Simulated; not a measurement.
## Abstraction of Cl: InH2Cl + SiCl3 → InH2 + SiCl4

Species: InH2Cl `[Cl][InH2]`, singlet; SiCl3 `Cl[Si](Cl)Cl`, doublet; InH2 `[InH2]`, doublet; SiCl4 (silicon tetrachloride) `Cl[Si](Cl)(Cl)Cl`, singlet. A radical takes Cl: the energy is the difference in strength between the In–Cl bond broken and the Si–Cl bond made.

Shapes, held fixed at every level: PBE0-D4/def2-TZVP. Programs: an electronic-structure code. The zero-point and thermal change to 298 K, harmonic and unscaled (PBE0-D4/def2-TZVP), is -3.0 kJ/mol.

```
              level                    kind  ΔH(298 K) (kJ/mol)  less CCSD(T)/def2-TZVPP core time (sum over the molecules)
      HF/def2-TZVPP            Hartree–Fock               -31.6                    +13.0                                  –
B3LYP-D4/def2-TZVPP           global hybrid               -41.8                     +2.8                               29 s
 wB97M-V/def2-TZVPP  range-separated hybrid               -51.9                     -7.3                               67 s
  B2PLYP/def2-TZVPP           double hybrid               -38.7                     +5.9                               29 s
   CCSD(T)/def2-SVP   coupled cluster or CI               -47.4                     -2.8                               11 s
      CCSD/def2-SVP   coupled cluster or CI               -46.9                     -2.3                                  –
 CCSD(T)/def2-TZVPP   coupled cluster or CI               -44.6                      0.0                            3.4 min
```

The highest level, CCSD(T)/def2-TZVPP, gives ΔH(298 K) = -44.6 kJ/mol; the levels span -51.9 to -31.6. The column of differences is taken from that level and isn't an error. No measured value is set beside it here. Open shells run unrestricted. For atoms past krypton def2 sets carry core potentials with scalar relativity. Outer-core shells of In are correlated, in sets that cover them unevenly. Core time is wall time times threads, on shared x86 and Arm servers, and rough.

Cost: 24 timed runs behind this (inputs of 3 to 5 atoms) needed 0.4 to 97 s of wall time each (median 4.1 s), on 2 to 4 threads of Arm Neoverse V1 (where recorded). Among them: CCSD(T)/def2-SVP single point (4 runs), 0.4 to 2.7 s each; B3LYP-D4/def2-TZVPP single point (4 runs), 1.1 to 6.5 s each; wB97M-V/def2-TZVPP single point (4 runs), 3 to 12 s each; CCSD(T)/def2-TZVPP single point (4 runs), 2 to 65 s each; PBE0-D4/def2-TZVP vibrational analysis (4 runs), 5.5 to 97 s each. Each time covers all that its run computed. Some hosts were shared with other jobs. The program was a development build.
